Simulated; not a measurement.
## Nudged elastic band run: FGaH$_{7}$N$_{3}$

Input:

```yaml
crystal:
  periodic: [false, false, false]
  atoms:
    - { symbol: Ga, position_ang: [-0.022489, -0.124991, -3.4e-05] }
    - { symbol: "N", position_ang: [-0.087353, 0.126712, 1.848652] }
    - { symbol: H, position_ang: [-0.857643, -0.282999, 2.347164] }
    - { symbol: H, position_ang: [0.752563, -0.049828, 2.371336] }
    - { symbol: "N", position_ang: [1.589735, -0.034519, -0.827265] }
    - { symbol: H, position_ang: [1.700643, -0.015208, -1.821289] }
    - { symbol: H, position_ang: [2.420341, 0.289002, -0.372924] }
    - { symbol: "N", position_ang: [-1.563985, -0.516221, -0.872893] }
    - { symbol: H, position_ang: [-2.465608, -0.474904, -0.441283] }
    - { symbol: H, position_ang: [-1.649091, -0.525208, -1.869588] }
    - { symbol: F, position_ang: [-0.453176, 2.73918, 1.359321] }
    - { symbol: H, position_ang: [-0.338537, 1.894682, 1.720303] }
basis:
  gaussian: { orbitals: def2-SVP }
hamiltonian:
  xc: hf
neb:
  order_check: false
  images: 9
  f_tol: 0.05
  max_iterations: 60
  final_atoms:
    - { symbol: Ga, position_ang: [-0.1111207, 0.6042879, -0.12720171] }
    - { symbol: "N", position_ang: [-0.13439894, 0.27885667, 1.98369001] }
    - { symbol: H, position_ang: [-0.89533923, -0.33054386, 2.23614013] }
    - { symbol: H, position_ang: [0.73108861, -0.13700746, 2.28710696] }
    - { symbol: "N", position_ang: [1.59921534, 0.06001007, -0.58115255] }
    - { symbol: H, position_ang: [1.7241571, -0.60346805, -1.32269416] }
    - { symbol: H, position_ang: [2.30775734, 0.76535093, -0.66635558] }
    - { symbol: "N", position_ang: [-1.61863933, -0.31964829, -0.67720142] }
    - { symbol: H, position_ang: [-1.5370856, -1.01781119, -1.39245328] }
    - { symbol: H, position_ang: [-2.45630895, 0.2072328, -0.84330765] }
    - { symbol: F, position_ang: [-0.32932166, 2.3557096, 0.09264653] }
    - { symbol: H, position_ang: [-0.25460396, 1.16272889, 2.45228273] }
  initial_path:
    images:
      - { positions_ang: [[-0.022489, -0.124991, -3.4e-05], [-0.087353, 0.126712, 1.848652], [-0.857643, -0.282999, 2.347164], [0.752563, -0.049828, 2.371336], [1.589735, -0.034519, -0.827265], [1.700643, -0.015208, -1.821289], [2.420341, 0.289002, -0.372924], [-1.563985, -0.516221, -0.872893], [-2.465608, -0.474904, -0.441283], [-1.649091, -0.525208, -1.869588], [-0.453176, 2.73918, 1.359321], [-0.338537, 1.894682, 1.720303]] }
      - { positions_ang: [[-0.01636861, -0.10142469, 0.00175982], [-0.07021991, 0.11525581, 1.93644705], [-0.8607527, -0.26799151, 2.44243256], [0.77510241, 0.03662391, 2.45929673], [1.60839149, -0.02632433, -0.85178654], [1.79565053, -0.19340392, -1.69083579], [2.35830861, 0.41651588, -0.54980356], [-1.58288712, -0.4300981, -0.89054439], [-2.43352312, -0.56319225, -0.52049685], [-1.704688, -0.27975654, -1.81921846], [-0.48769964, 2.55192261, 1.20272318], [-0.35591394, 1.76757112, 1.72152625]] }
      - { positions_ang: [[-0.01024823, -0.07785839, 0.00355365], [-0.05308682, 0.10379963, 2.0242421], [-0.86386241, -0.25298401, 2.53770112], [0.79764182, 0.12307582, 2.54725747], [1.62704799, -0.01812966, -0.87630808], [1.89065806, -0.37159984, -1.56038257], [2.29627623, 0.54402976, -0.72668312], [-1.60178923, -0.3439752, -0.90819579], [-2.40143825, -0.65148049, -0.59971071], [-1.76028499, -0.03430508, -1.76884892], [-0.52222329, 2.36466523, 1.04612535], [-0.37329088, 1.64046024, 1.7227495]] }
      - { positions_ang: [[-0.00412784, -0.05429208, 0.00534747], [-0.03595373, 0.09234344, 2.11203715], [-0.86697211, -0.23797652, 2.63296967], [0.82018123, 0.20952773, 2.6352182], [1.64570448, -0.00993498, -0.90082962], [1.9856656, -0.54979576, -1.42992936], [2.23424384, 0.67154363, -0.90356268], [-1.62069135, -0.2578523, -0.92584718], [-2.36935337, -0.73976874, -0.67892456], [-1.81588199, 0.21114638, -1.71847937], [-0.55674693, 2.17740784, 0.88952753], [-0.39066781, 1.51334936, 1.72397274]] }
      - { positions_ang: [[0.00199254, -0.03072577, 0.0071413], [-0.01882064, 0.08088725, 2.1998322], [-0.87008181, -0.22296903, 2.72823823], [0.84272064, 0.29597963, 2.72317894], [1.66436097, -0.00174031, -0.92535115], [2.08067313, -0.72799169, -1.29947615], [2.17221145, 0.79905751, -1.08044224], [-1.63959347, -0.1717294, -0.94349858], [-2.3372685, -0.82805698, -0.75813841], [-1.87147899, 0.45659784, -1.66810983], [-0.59127057, 1.99015046, 0.7329297], [-0.40804475, 1.38623848, 1.72519599]] }
      - { positions_ang: [[0.00811293, -0.00715946, 0.00893512], [-0.00168755, 0.06943106, 2.28762725], [-0.87319152, -0.20796154, 2.82350679], [0.86526004, 0.38243154, 2.81113967], [1.68301746, 0.00645436, -0.94987269], [2.17568066, -0.90618761, -1.16902293], [2.11017907, 0.92657139, -1.2573218], [-1.65849559, -0.0856065, -0.96114997], [-2.30518362, -0.91634523, -0.83735226], [-1.92707599, 0.7020493, -1.61774029], [-0.62579422, 1.80289307, 0.57633188], [-0.42542169, 1.25912761, 1.72641924]] }
      - { positions_ang: [[-0.0157338, 0.11513001, -0.01829225], [-0.02822983, 0.11131619, 2.22683981], [-0.87762106, -0.232478, 2.70603346], [0.83842576, 0.27854374, 2.70633313], [1.66625704, 0.0171655, -0.87612866], [2.08537595, -0.8456437, -1.19975718], [2.14969472, 0.8943273, -1.13912856], [-1.65052433, -0.13241485, -0.90436026], [-2.15156402, -0.93663842, -0.94837247], [-2.03292258, 0.603086, -1.46285376], [-0.56649971, 1.91345638, 0.47959481], [-0.39125814, 1.23984786, 1.87159194]] }
      - { positions_ang: [[-0.03958052, 0.23741948, -0.04551961], [-0.05477211, 0.15320131, 2.16605236], [-0.8820506, -0.25699447, 2.58856013], [0.81159147, 0.17465594, 2.60152659], [1.64949661, 0.02787664, -0.80238464], [1.99507124, -0.78509978, -1.23049142], [2.18921038, 0.86208321, -1.02093531], [-1.64255308, -0.17922321, -0.84757055], [-1.99794441, -0.95693161, -1.05939267], [-2.13876917, 0.5041227, -1.30796723], [-0.5072052, 2.02401968, 0.38285774], [-0.3570946, 1.22056812, 2.01676464]] }
      - { positions_ang: [[-0.06342725, 0.35970895, -0.07274698], [-0.08131439, 0.19508643, 2.10526491], [-0.88648015, -0.28151093, 2.47108679], [0.78475718, 0.07076814, 2.49672005], [1.63273619, 0.03858779, -0.72864061], [1.90476652, -0.72455587, -1.26122567], [2.22872603, 0.82983912, -0.90274207], [-1.63458183, -0.22603157, -0.79078084], [-1.84432481, -0.97722481, -1.17041288], [-2.24461577, 0.4051594, -1.15308071], [-0.44791069, 2.13458299, 0.28612067], [-0.32293105, 1.20128838, 2.16193733]] }
      - { positions_ang: [[-0.08727398, 0.48199843, -0.09997434], [-0.10785666, 0.23697155, 2.04447746], [-0.89090969, -0.3060274, 2.35361346], [0.7579229, -0.03311966, 2.3919135], [1.61597576, 0.04929893, -0.65489658], [1.81446181, -0.66401196, -1.29195991], [2.26824169, 0.79759502, -0.78454883], [-1.62661058, -0.27283993, -0.73399113], [-1.69070521, -0.997518, -1.28143308], [-2.35046236, 0.3061961, -0.99819418], [-0.38861617, 2.24514629, 0.1893836], [-0.2887675, 1.18200863, 2.30711003]] }
      - { positions_ang: [[-0.1111207, 0.6042879, -0.12720171], [-0.13439894, 0.27885667, 1.98369001], [-0.89533923, -0.33054386, 2.23614013], [0.73108861, -0.13700746, 2.28710696], [1.59921534, 0.06001007, -0.58115255], [1.7241571, -0.60346805, -1.32269416], [2.30775734, 0.76535093, -0.66635558], [-1.61863933, -0.31964829, -0.67720142], [-1.5370856, -1.01781119, -1.39245328], [-2.45630895, 0.2072328, -0.84330765], [-0.32932166, 2.3557096, 0.09264653], [-0.25460396, 1.16272889, 2.45228273]] }
```

Launched with:

```bash
$ dft run input.yaml --threads 2 --pin off --max-ram 3072MiB --backend cpu --events-out ev --progress --plain --runs-dir out
```

Output, in part (warnings, iteration lines, the closing report on the highest movable image, with atoms numbered from 0):

```
NEB end point (image 0): max|allowed force component| = 1.502e-2 eV/Å (the criterion of neb.relax_end_points is 1.000e-2)
NEB end point (image 10): max|allowed force component| = 1.174e-2 eV/Å (the criterion of neb.relax_end_points is 1.000e-2)
NEB iter   1: max|band force component| = 1.481e1 eV/Å  barrier→ = 2.9724 eV  barrier← = 4.2875 eV  Δτ_max = 0.2000 Å  (385 SCF iters)
NEB iter   2: max|band force component| = 2.263e0 eV/Å  barrier→ = 0.6729 eV  barrier← = 1.9880 eV  Δτ_max = 0.2000 Å  (290 SCF iters)
NEB iter   3: max|band force component| = 3.663e0 eV/Å  barrier→ = 0.3268 eV  barrier← = 1.6419 eV  Δτ_max = 0.1006 Å  (288 SCF iters)
NEB iter   4: max|band force component| = 1.428e0 eV/Å  barrier→ = 0.2142 eV  barrier← = 1.5293 eV  Δτ_max = 0.2000 Å  (292 SCF iters)
NEB iter   5: max|band force component| = 2.356e0 eV/Å  barrier→ = 0.1964 eV  barrier← = 1.5115 eV  Δτ_max = 0.0996 Å  (289 SCF iters)
NEB iter   6: max|band force component| = 7.510e-1 eV/Å  barrier→ = 0.1856 eV  barrier← = 1.5007 eV  Δτ_max = 0.1982 Å  (294 SCF iters)
NEB iter   7: max|band force component| = 6.873e-1 eV/Å  barrier→ = 0.1781 eV  barrier← = 1.4932 eV  Δτ_max = 0.1985 Å  (291 SCF iters)
NEB iter   8: max|band force component| = 4.834e-1 eV/Å  barrier→ = 0.1621 eV  barrier← = 1.4772 eV  CI = image 3  Δτ_max = 0.1995 Å  (295 SCF iters)
NEB iter   9: max|band force component| = 1.065e0 eV/Å  barrier→ = 0.1650 eV  barrier← = 1.4801 eV  CI = image 3  Δτ_max = 0.0989 Å  (292 SCF iters)
NEB iter  10: max|band force component| = 6.041e-1 eV/Å  barrier→ = 0.1929 eV  barrier← = 1.5080 eV  CI = image 3  Δτ_max = 0.0997 Å  (294 SCF iters)
NEB iter  11: max|band force component| = 2.636e-1 eV/Å  barrier→ = 0.1905 eV  barrier← = 1.5056 eV  CI = image 3  Δτ_max = 0.1108 Å  (292 SCF iters)
NEB iter  12: max|band force component| = 1.202e-1 eV/Å  barrier→ = 0.1868 eV  barrier← = 1.5019 eV  CI = image 3  Δτ_max = 0.0264 Å  (295 SCF iters)
NEB iter  13: max|band force component| = 7.784e-2 eV/Å  barrier→ = 0.1852 eV  barrier← = 1.5003 eV  CI = image 3  Δτ_max = 0.0450 Å  (284 SCF iters)
NEB iter  14: max|band force component| = 3.886e-2 eV/Å  barrier→ = 0.1846 eV  barrier← = 1.4997 eV  CI = image 3  Δτ_max = 0.0000 Å  (606 SCF iters)
Total energy: -59585.32238683 eV, -2189.7202093337 hartree
Atom 0 at    -0.058144     0.146402     0.026975 Å, force     0.014264     0.007953     0.001024 eV/Å
Atom 1 at    -0.135528     0.177908     1.970312 Å, force     0.024737     0.010122     0.002469 eV/Å
Atom 2 at    -0.936824    -0.221381     2.427342 Å, force    -0.001430     0.003039     0.003666 eV/Å
Atom 3 at     0.687587    -0.117967     2.466377 Å, force    -0.001612    -0.010960     0.004748 eV/Å
Atom 4 at     1.609179     0.074668    -0.718172 Å, force     0.011849     0.014261     0.001415 eV/Å
Atom 5 at     1.742081    -0.256919    -1.653728 Å, force    -0.009342    -0.000735     0.001241 eV/Å
Atom 6 at     2.287351     0.783257    -0.512266 Å, force    -0.001992    -0.013979     0.002276 eV/Å
Atom 7 at    -1.575811    -0.420392    -0.805943 Å, force    -0.001280    -0.012582    -0.013184 eV/Å
Atom 8 at    -2.459540    -0.491006    -0.341769 Å, force    -0.000314     0.005514    -0.002334 eV/Å
Atom 9 at    -1.709762    -0.319574    -1.792842 Å, force    -0.010769     0.002898     0.005653 eV/Å
Atom 10 at    -0.220743     2.169219     0.773721 Å, force     0.005395    -0.020522     0.021914 eV/Å
Atom 11 at    -0.204445     1.501482     1.601493 Å, force    -0.029505     0.014990    -0.028888 eV/Å
Dipole moment:    -0.073635    -0.286731     0.166460 e Å
```

It converged. The profile has 2 maxima (images 3, 7) with wells between them (image 5): this band takes more than one step, which may be the mechanism or a detour left from its start path. A vibrational analysis at the climbing image gives one clearly imaginary mode, 815i cm⁻¹: a first-order saddle point. The orbitals stay closed-shell, which can raise the energy where a bond breaks towards radicals; this wasn't checked here.

Final band (atoms are numbered from 1 in the order of the input):

```tsv
image	path coordinate (Å)	energy (eV)	F11–H12 (Å)	Ga1–F11 (Å)	N2–H12 (Å)
0	0.00	0.000	0.93	3.20	1.79
1	0.46	0.011	0.93	2.92	1.78
2	0.92	0.055	0.94	2.57	1.70
3	1.38	0.185	1.06	2.16	1.38
4	1.98	-0.933	1.74	1.85	1.03
5	2.58	-1.240	2.30	1.79	1.01
6	3.19	-1.233	2.55	1.78	1.01
7	3.79	-1.183	2.56	1.78	1.01
8	4.40	-1.235	2.62	1.78	1.01
9	5.00	-1.294	2.66	1.78	1.01
10	5.61	-1.315	2.65	1.78	1.01
```

Time of the run: 5.1 min on 2 threads of Arm Neoverse V1, on a shared host, peak memory 0.32 GiB.
